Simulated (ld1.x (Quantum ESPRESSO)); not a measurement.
**promethium (Pm): ultrasoft pseudisation with LDA (PZ), scalar-relativistic reference atom.**

promethium, ultrasoft, made with ld1.x (Quantum ESPRESSO) 7.5 (LDA (PZ), scalar-relativistic). Core [Kr] 4d10 4f4, reference 5s2 5p6 5d1 6s2 6p0. Waves: 5s (bound): rcut 1.80, rcutus 2.20 bohr; 6s (bound): rcut 1.80, rcutus 2.20 bohr; 5p (bound): rcut 2.45, rcutus 2.95 bohr; 6p (bound, empty): rcut 2.45, rcutus 2.95 bohr; 5d (bound): rcut 2.95, rcutus 3.90 bohr; 5d channel at 0.55 Ry: rcut 2.95, rcutus 3.90 bohr. Local part: all-electron potential smoothed inside 2.15 bohr (lloc = -1). Core correction: none. Augmentation charge: PSQ, radius 1.55 bohr.

All-electron outer shells of the reference configuration (LDA (PZ), scalar-relativistic, ld1.x):

```csv
shell,level (eV),outermost node (bohr),outermost maximum (bohr)
4d,-129.20,0.29,0.60
5s,-45.34,0.70,1.27
5p,-25.43,0.75,1.44
4f,-7.69,–,0.62
6s,-4.08,1.70,3.50
5d,-2.98,0.85,2.07
6p,-1.40,2.03,4.72
```

Question: Does the generator finish with these settings?

Answer: No. ld1.x (Quantum ESPRESSO) 7.5 stopped with "chargeps: negative rho": the spherical valence density built from the smooth waves and the augmentation charge turned negative at some radius.

Cost: the run behind this lasted 0.65 s of wall time on one thread (processor not recorded).
